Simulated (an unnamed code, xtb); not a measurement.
One start relaxed at several levels (xtb for GFN2-xTB, else the unnamed code in def2-TZVP; correlated levels with the program's default frozen cores; the unnamed code runs restricted): Mg2O2, start arrangement: rhombus, atoms in the order Mg-O-Mg-O.

```xyz
4

Mg    -1.0585     0.1920     0.2920
O     -0.1024     1.4268    -1.3097
Mg     1.0585    -0.1920    -0.2920
O      0.1024    -1.4268     1.3097
```
Charge 0, spin multiplicity 1.

MP2 started from a stationary point reached with PBE0-D3(BJ)/def2-TZVP. Bonds are judged by distance (1.2 times the sum of covalent radii, 1.32 for bridging hydrogen, 1.5 where pieces are held stiffly; atoms across a flat four-ring of two O, N, S or halogen bridges, and doubly bridged s-block atoms, are not joined).

```
level        first stationary point  lowering from it (kcal/mol)                                                                                            final structure  point group  Mg–O bonds (Å)  lowest mode (cm⁻¹)  rough cost (core-s, shared machine)
-----------  ----------------------  ---------------------------  ---------------------------------------------------------------------------------------------------------  -----------  --------------  ------------------  -----------------------------------
GFN2-xTB                    minimum                          0.0  network as at the start; planar, 4 bonds (2 Mg with 2 neighbours, 2 O with 2 neighbours) [O]1[Mg][O][Mg]1          D2h           1.851                 200                                    -
PBE0-D3(BJ)                 minimum                          0.0  network as at the start; planar, 4 bonds (2 Mg with 2 neighbours, 2 O with 2 neighbours) [O]1[Mg][O][Mg]1          D2h           1.859                 284                                   50
MP2                         minimum                          0.0  network as at the start; planar, 4 bonds (2 Mg with 2 neighbours, 2 O with 2 neighbours) [O]1[Mg][O][Mg]1          D2h               …                   …        70 (from a pre-relaxed start)
```

**Question.** Estimate the withheld MP2 entries.

**Answer.** 
- MP2, Mg–O bonds (Å): 1.876
- MP2, lowest mode (cm⁻¹): 276

The multiplicity was held at 1; other spin states were not compared, and one may lie lower.
GFN2-xTB: Another start of this set ends 2.85 kcal/mol lower at this level (planar, 5 bonds (2 Mg with 2 neighbours, 2 O with 3 neighbours); D2h).
MP2: Frozen core orbitals: 4, fewer than the noble-gas cores hold.
